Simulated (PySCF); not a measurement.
Compound: C4H10Si.
Atom-mapped SMILES: `[CH2:1]=[C:2]([CH3:3])[SiH2:4][CH3:5]` (hydrogens: H6, H7 on C1; H8, H9, H10 on C3; H11, H12 on Si4; H13, H14, H15 on C5)

Cartesian coordinates in Å at the PBE0-D3(BJ)/def2-SVP level; atoms count from 1:
```xyz
15
C4H10Si angstrom
C     -1.4837    1.4645    0.6334
C     -0.9089    0.3619    0.1321
C     -1.5825   -0.4816   -0.9138
Si     0.7923   -0.1655    0.7417
C      2.0158   -0.2964   -0.6817
H     -0.9934    2.0798    1.3945
H     -2.4752    1.7979    0.3006
H     -1.6939   -1.5252   -0.5741
H     -0.9863   -0.5189   -1.8412
H     -2.5822   -0.0975   -1.1699
H      0.6860   -1.5047    1.4090
H      1.2670    0.8304    1.7525
H      2.1018    0.6644   -1.2120
H      3.0148   -0.5780   -0.3147
H      1.6952   -1.0611   -1.4061
```

Method used: TDDFT wB97X-D/def2-SVPD, vertical, gas phase, core orbitals frozen in the response (PySCF 2.14.0, density-fitted response routines).

Transition dipole moments from the ground state, in atomic units and in the frame of the coordinates above (overall signs are arbitrary), for the states with f of 0.002 or more among the lowest 6:

| state | E (eV) | μx | μy | μz |
| --- | --- | --- | --- | --- |
| S1 | 6.777 | -0.022 | -0.074 | 0.101 |
| S2 | 7.015 | -0.933 | 1.175 | 0.443 |
| S3 | 7.398 | 0.071 | 0.190 | -0.149 |
| S4 | 7.935 | -0.152 | -0.028 | -0.147 |
| S5 | 8.268 | 0.153 | 0.124 | -0.172 |
| S6 | 8.332 | 0.085 | 0.227 | -0.039 |

**Question.** Work out the oscillator strengths.

**Answer.** f = (2/3) ΔE |μ|² with ΔE in hartree (27.2114 eV).

```csv
state,|μ|² (au),|μ| (D),f
S1,0.016,0.32,0.003
S2,2.447,3.98,0.421
S3,0.064,0.64,0.012
S4,0.046,0.54,0.009
S5,0.068,0.66,0.014
S6,0.060,0.62,0.012
```

**Question.** Which bond between heavy atoms lies closest to the direction of the S2 transition dipole?

**Answer.** C1–C2, at 12° from it; next C2–Si4 and Si4–C5 at 49°.

**Question.** What angle do the transition dipoles of S5 and S6 make?

**Answer.** |cos θ| = |μa·μb| / (|μa| |μb|) = 0.74, so θ ≈ 42° (taken between 0 and 90°, since the signs are arbitrary).

**Question.** What peak molar absorption coefficient would the strongest computed level give as a lone Gaussian band 0.4 eV wide at half height?

**Answer.** ε(max) = 2.175×10⁸ f / FWHM, with the width in cm⁻¹. S2: 2.175×10⁸ × 0.4206 / 3226 ≈ 28000 L mol⁻¹ cm⁻¹.

One conformer stands for the species.

The TDDFT wB97X-D/def2-SVPD run behind this (15 atoms in its input) took 60 s (wall time) on one thread (processor not recorded).
